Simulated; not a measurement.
The numbers below are computed, except where a source is named.
Species: Lv. Configuration: [Rn] 5f14 6d10 7s2 7p4 (a chosen configuration; the ground configuration is not known). Code: a radial shooting solver on a logarithmic mesh with Libxc functionals. Model: Dirac Kohn-Sham, BLYP, spin-unpolarised, spherical densities, point nucleus; open shells fill j = l - 1/2 first.

Unscreened Slater integrals over Kohn-Sham orbitals (hartree). Large and small components are both included.

F0(7p3/2,7p3/2): 0.25974
F2(7p3/2,7p3/2): 0.13717
F0(7p3/2,7p1/2): 0.30118
G2(7p3/2,7p1/2): 0.12324
F0(7p3/2,7s1/2): 0.31466
G1(7p3/2,7s1/2): 0.11440
F0(7p3/2,6d5/2): 0.32706
F2(7p3/2,6d5/2): 0.098104
G1(7p3/2,6d5/2): 0.036705
G3(7p3/2,6d5/2): 0.030234
F0(7p1/2,7p1/2): 0.38080
F0(7p1/2,7s1/2): 0.41349
G1(7p1/2,7s1/2): 0.27401
F0(7p1/2,6d5/2): 0.44909
G3(7p1/2,6d5/2): 0.10301
F0(7s1/2,7s1/2): 0.45827
F0(7s1/2,6d5/2): 0.51325
G2(7s1/2,6d5/2): 0.18455
F0(6d5/2,6d5/2): 0.61725
F2(6d5/2,6d5/2): 0.33068
F4(6d5/2,6d5/2): 0.22353

Run time: the calculation behind this needed 0.25 s of wall time on one thread of Arm Neoverse V2. The host was shared, so the time is rough.
